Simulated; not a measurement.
Results of a calculation; reference values are marked as such.
Species: Rg. Configuration: [Rn] 5f14 6d10 7p1 (a chosen configuration; the ground configuration is not known).

Level of theory: scalar-relativistic Kohn-Sham, PBEsol, spin-polarised, spherical densities, point nucleus; open shells are filled with parallel spins first (spin-orbit coupling, left out, can overturn this in heavy ions) (a radial shooting solver on a logarithmic mesh with Libxc functionals).

Energy parts (Ry):
| part | energy |
|---|---|
| total | -91826.7752 |
| kinetic | 122768.6101 |
| electron-nucleus | -246010.0388 |
| Hartree | 32740.0821 |
| exchange-correlation | -1325.4286 |

Orbitals (lengths in bohr, moments of r in powers of bohr; <r^-3> diverges for s and p1/2):
orbital  occ.  eigenvalue (Ry)  <r^-3>   <1/r>      <r^4>
1s up       1        -13883.38       -   187.5  6.436e-08
1s down     1        -13883.38       -   187.5  6.436e-08
2s up       1        -2814.378       -   44.07  7.893e-06
2s down     1        -2814.378       -   44.07  7.893e-06
2p up       3        -2111.140  111500   30.98  9.651e-06
2p down     3        -2111.140  111500   30.98  9.651e-06
3s up       1        -751.4625       -   15.64  0.0002822
3s down     1        -751.4624       -   15.64  0.0002822
3p up       3        -564.0576   29230   12.12  0.0004216
3p down     3        -564.0575   29230   12.12  0.0004216
3d up       5        -451.5294    2590   10.92  0.0003396
3d down     5        -451.5293    2590   10.92  0.0003396
4s up       1        -213.1210       -   6.813   0.005291
4s down     1        -213.1210       -   6.813   0.005291
4p up       3        -152.6475    8449   5.500   0.008671
4p down     3        -152.6474    8449   5.500   0.008671
4d up       5        -109.8327   705.1   4.922    0.01056
4d down     5        -109.8326   705.1   4.922    0.01056
4f up       7        -69.75861   165.4   4.565   0.009669
4f down     7        -69.75854   165.4   4.565   0.009669
5s up       1        -54.52714       -   3.216    0.07720
5s down     1        -54.52706       -   3.216    0.07720
5p up       3        -34.50553    2397   2.613     0.1431
5p down     3        -34.50544    2397   2.613     0.1431
5d up       5        -19.00118   175.7   2.227     0.2483
5d down     5        -19.00097   175.7   2.227     0.2483
5f up       7         -4.81414   29.26   1.779     0.6579
5f down     7         -4.81394   29.26   1.779     0.6578
6s up       1         -9.55840       -   1.447      1.399
6s down     1         -9.55835       -   1.447      1.399
6p up       3         -4.31104   459.7   1.097      3.803
6p down     3         -4.31168   459.8   1.097      3.793
6d up       5         -0.64390   17.17  0.7112      29.11
6d down     5         -0.63454   17.49  0.7176      27.08
7s up       0         -0.78216       -  0.5082      79.55
7s down     0         -0.75474       -  0.5150      75.28
7p up       1         -0.15918   22.23  0.2870      911.5

The highest occupied level is 7p up at -2.166 eV. The configuration is held as typed, so some empty levels lie below it. Spin moment in Bohr magnetons: 1. The density falls to 0.001 e/bohr^3 at r = 4.69 bohr. Summed over all electrons, <r^2> = 90.96 bohr^2, which gives a Langevin (diamagnetic) susceptibility term of -72 x 10^-6 cm^3/mol.

Run time: the run behind this took 0.57 s of wall time on one thread (processor not recorded).
